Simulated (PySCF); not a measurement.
Symmetry of computed structures. Method used: PySCF, PBE0-D3(BJ)/def2-SVP geometry optimisation, gas phase. The symmetry is that of the one conformer found, every atom within 0.08 Å of its image; none is proved a minimum here.

Q: What symmetry has `[CH3:1]/[C:2]([F:3])=[CH:4]\[F:5]` with H–C1–C2–F3 59° (nearest H)?

A: Cs; asymmetric top; symmetry number 1; 2 operations, which sort the 9 atoms into 8 sets; dipole 0.65 D, in the ab plane, which is the mirror; A, B, C = 9044, 3812, 2728 MHz; heavy atoms equivalent by symmetry: none.

Q: What symmetry has `FC1C=COC=C1`?

A: Cs; asymmetric top; symmetry number 1; 2 operations, which sort the 12 atoms into 8 sets; dipole 1.78 D, in the ac plane, which is the mirror.

Q: `[F:1]/[CH:2]=[CH:3]/[CH2:4][F:5]` with C2–C3–C4–F5 0°: symmetry, top, dipole?

A: Cs; near-prolate asymmetric top; symmetry number 1; 2 operations, which sort the 9 atoms into 8 sets; dipole 1.60 D, in the ab plane, which is the mirror; A, B, C = 16178, 2574, 2252 MHz.

Timing: 3 timed runs behind this (PBE0-D3(BJ)/def2-SVP geometry optimisation; inputs of 9 to 12 atoms) took 20 to 66 s of wall time each, on one thread of Arm Neoverse V1. The hosts were shared with other jobs.
